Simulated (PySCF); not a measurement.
## UHF on At⁺ (astatine, charge +1)

Configuration: [Xe] 4f14 5d10 6s2 6p4, high-spin 3P determinant. All numbers are calculated (PySCF 2.14, scalar relativity by spin-free X2C-1e, in aug-cc-pVTZ-DK3 (9s8p6d3f, 84 functions)).

```
Total energy                                                  : -22864.304340 hartree
One-electron energy                                           : -31189.3708 hartree
Hartree (Coulomb) energy                                      : 8740.3498 hartree
Exchange energy                                               : -415.2834 hartree
⟨S²⟩                                                          : 2.0094
⟨L²⟩                                                          : 2.037
Sum of ⟨r⟩                                                    : 48.27 bohr
Sum of ⟨r²⟩                                                   : 64.19 bohr²
Traceless quadrupole moment −½Σ⟨3z² − r²⟩ along its main axis : -2.61 e·bohr²
Langevin diamagnetic susceptibility                           : -50.8 ×10⁻⁶ cm³/mol
```

```json
{"shell": "1s α", "electrons": "1", "mean orbital energy (eV)": "-96237.9", "spread (eV)": "0", "rms radius, mean of both spins (bohr)": "0.0172"}
{"shell": "1s β", "electrons": "1", "mean orbital energy (eV)": "-96237.8", "spread (eV)": "0", "rms radius, mean of both spins (bohr)": "0.0172"}
{"shell": "2s α", "electrons": "1", "mean orbital energy (eV)": "-17618.8", "spread (eV)": "0", "rms radius, mean of both spins (bohr)": "0.0694"}
{"shell": "2s β", "electrons": "1", "mean orbital energy (eV)": "-17618.8", "spread (eV)": "0", "rms radius, mean of both spins (bohr)": "0.0694"}
{"shell": "2p α", "electrons": "3", "mean orbital energy (eV)": "-15076.9", "spread (eV)": "0.056", "rms radius, mean of both spins (bohr)": "0.0644"}
{"shell": "2p β", "electrons": "3", "mean orbital energy (eV)": "-15076.8", "spread (eV)": "0.024", "rms radius, mean of both spins (bohr)": "0.0644"}
{"shell": "3s α", "electrons": "1", "mean orbital energy (eV)": "-4382.4", "spread (eV)": "0", "rms radius, mean of both spins (bohr)": "0.177"}
{"shell": "3s β", "electrons": "1", "mean orbital energy (eV)": "-4382.3", "spread (eV)": "0", "rms radius, mean of both spins (bohr)": "0.177"}
{"shell": "3p α", "electrons": "3", "mean orbital energy (eV)": "-3647.0", "spread (eV)": "0.141", "rms radius, mean of both spins (bohr)": "0.181"}
{"shell": "3p β", "electrons": "3", "mean orbital energy (eV)": "-3646.9", "spread (eV)": "0.017", "rms radius, mean of both spins (bohr)": "0.181"}
{"shell": "3d α", "electrons": "5", "mean orbital energy (eV)": "-2887.2", "spread (eV)": "0.119", "rms radius, mean of both spins (bohr)": "0.165"}
{"shell": "3d β", "electrons": "5", "mean orbital energy (eV)": "-2887.2", "spread (eV)": "0.083", "rms radius, mean of both spins (bohr)": "0.165"}
{"shell": "4s α", "electrons": "1", "mean orbital energy (eV)": "-1080.7", "spread (eV)": "0", "rms radius, mean of both spins (bohr)": "0.386"}
{"shell": "4s β", "electrons": "1", "mean orbital energy (eV)": "-1080.6", "spread (eV)": "0", "rms radius, mean of both spins (bohr)": "0.386"}
{"shell": "4p α", "electrons": "3", "mean orbital energy (eV)": "-834.63", "spread (eV)": "0.296", "rms radius, mean of both spins (bohr)": "0.412"}
{"shell": "4p β", "electrons": "3", "mean orbital energy (eV)": "-834.46", "spread (eV)": "0.081", "rms radius, mean of both spins (bohr)": "0.412"}
{"shell": "4d α", "electrons": "5", "mean orbital energy (eV)": "-545.81", "spread (eV)": "0.286", "rms radius, mean of both spins (bohr)": "0.435"}
{"shell": "4d β", "electrons": "5", "mean orbital energy (eV)": "-545.74", "spread (eV)": "0.212", "rms radius, mean of both spins (bohr)": "0.435"}
{"shell": "4f α", "electrons": "7", "mean orbital energy (eV)": "-232.53", "spread (eV)": "0.314", "rms radius, mean of both spins (bohr)": "0.453"}
{"shell": "4f β", "electrons": "7", "mean orbital energy (eV)": "-232.47", "spread (eV)": "0.254", "rms radius, mean of both spins (bohr)": "0.453"}
{"shell": "5s α", "electrons": "1", "mean orbital energy (eV)": "-221.90", "spread (eV)": "0", "rms radius, mean of both spins (bohr)": "0.843"}
{"shell": "5s β", "electrons": "1", "mean orbital energy (eV)": "-221.51", "spread (eV)": "0", "rms radius, mean of both spins (bohr)": "0.843"}
{"shell": "5p α", "electrons": "3", "mean orbital energy (eV)": "-147.94", "spread (eV)": "0.629", "rms radius, mean of both spins (bohr)": "0.951"}
{"shell": "5p β", "electrons": "3", "mean orbital energy (eV)": "-147.57", "spread (eV)": "0.110", "rms radius, mean of both spins (bohr)": "0.951"}
{"shell": "5d α", "electrons": "5", "mean orbital energy (eV)": "-58.840", "spread (eV)": "0.748", "rms radius, mean of both spins (bohr)": "1.20"}
{"shell": "5d β", "electrons": "5", "mean orbital energy (eV)": "-58.451", "spread (eV)": "0.397", "rms radius, mean of both spins (bohr)": "1.20"}
{"shell": "6s α", "electrons": "1", "mean orbital energy (eV)": "-35.864", "spread (eV)": "0", "rms radius, mean of both spins (bohr)": "2.09"}
{"shell": "6s β", "electrons": "1", "mean orbital energy (eV)": "-31.265", "spread (eV)": "0", "rms radius, mean of both spins (bohr)": "2.09"}
{"shell": "6p α", "electrons": "3", "mean orbital energy (eV)": "-19.353", "spread (eV)": "1.544", "rms radius, mean of both spins (bohr)": "2.63"}
{"shell": "6p β", "electrons": "1", "mean orbital energy (eV)": "-17.291", "spread (eV)": "0", "rms radius, mean of both spins (bohr)": "2.63"}
```

Spin-orbit coupling is strong in this species (close to jj coupling), so the high-spin LS determinant is a model state, not a physical level.

Densities and radii are taken from the X2C orbitals without a picture-change correction, which distorts them close to the nucleus.

Spin-orbit constants ζ (cm⁻¹) from the X2C one-electron operator on these orbitals: bare nucleus, nucleus screened by l(l+1)(2l+1)/3 electrons, and screened by the Breit-Pauli mean field of the electrons.

```json
{"shell": "2p", "bare": "12780000", "screened nucleus": "12480000", "mean field": "n/a"}
{"shell": "3p", "bare": "2913000", "screened nucleus": "2844000", "mean field": "n/a"}
{"shell": "3d", "bare": "443600", "screened nucleus": "391500", "mean field": "n/a"}
{"shell": "4p", "bare": "724000", "screened nucleus": "707000", "mean field": "n/a"}
{"shell": "4d", "bare": "99530", "screened nucleus": "87820", "mean field": "n/a"}
{"shell": "4f", "bare": "21880", "screened nucleus": "14670", "mean field": "n/a"}
{"shell": "5p", "bare": "139400", "screened nucleus": "136200", "mean field": "n/a"}
{"shell": "5d", "bare": "13760", "screened nucleus": "12140", "mean field": "n/a"}
{"shell": "6p", "bare": "15680", "screened nucleus": "15310", "mean field": "n/a"}
```

To first order the Landé constant is A = -7654 cm⁻¹, so the lowest level has J = 2 and lies 0.949 eV below the centre of the term. This holds in LS coupling only, and this species is close to jj coupling.
